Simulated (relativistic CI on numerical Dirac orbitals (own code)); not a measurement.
# Np78+: what numerical and physical settings do to a radial Dirac CI calculation

Reference input:

```
atom Np  Z=93  charge=78  electrons=15
nucleus A=237  rms_radius_fm=5.7436
hamiltonian dirac-coulomb  breit=on  qed=on  c_scale=1
orbitals kli  potential=per-configuration
slater_scale 1
correlation none
mixing on
grid step=0.0125 r_max=2
scf mixing=0.4 start=green max_iterations=150 tolerance=2e-08 node_fill=0.05
configurations
  [Ne] 3s2 3p3
  [Ne] 3s2 3p2 3d
end
```

Computed lowest total energy -20746.76337 Ha, first excitation 2475979.0 cm⁻¹, 16 SCF steps. Runs with settings changed; * marks those that are bad on purpose:

| Changed | Outcome | Lowest level | ΔE (Ha) | First excitation (cm⁻¹) | SCF steps | Message |
| --- | --- | --- | --- | --- | --- | --- |
| start potential previous | converged | 3p3 2P°_3/2 | -7.14e-09 | 2475979.0 | 14 |  |
| Slater scale 0.6, iteration limit 30 | converged | 3p3 2P°_3/2 | -0.0454 | 2523493.8 | 16 |  |
| Slater scale 0.5, iteration limit 20 | converged | 3p3 2P°_3/2 | -0.0572 | 2535252.8 | 16 |  |
| iteration limit 1 * | not converged |  |  |  | 1 | SCF of 1s2 2s2 2p6 3s2 3p3 did not converge |
